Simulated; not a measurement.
Program: an electronic-structure code. Geometries: PBE0-D4/def2-TZVP. ΔE: electronic, gas phase. CCSD(T)/CBS is the MP2 limit (def2-TZVPP, def2-QZVPP) plus CCSD(T) − MP2 in def2-TZVPP, frozen cores. This one scheme is used for every species. One conformer a species, not always the lowest.

Consider the ligand exchange at the Si–C bond: `C#CC[SiH3]` + `OB1N[SiH2]1` → `[SiH3]OB1N[SiH2]1` + `C#CC`.

```tsv
species	CCSD(T)/CBS(def2) energy (Eh)
`C#CC[SiH3]`	-406.77430
`OB1N[SiH2]1`	-446.20480
`[SiH3]OB1N[SiH2]1`	-736.52181
`C#CC`	-116.49627
```

Q: Work out ΔE.

A: ΔE = (-736.52181) + (-116.49627) − (-406.77430) − (-446.20480) = -0.03898 Eh = -1.06 eV.

Largest T1 diagnostic among the species: 0.013.

In def2-TZVPP, CCSD(T) changes the Hartree–Fock value by +0.20 eV (the triples alone add +0.03 eV) and MP2 changes it by +0.20 eV. From PBE to PBE0 (25 % exact exchange), in def2-TZVPP and without D4, ΔE moves by −0.05 eV.

Wall-clock times of runs on species here: PBE0-D4/def2-TZVP vibrational analysis (3 runs), 21 s to 1.9 min each. They ran on 2 to 4 threads of AMD EPYC 9R14 or Arm Neoverse V1. Shared hosts; development build.
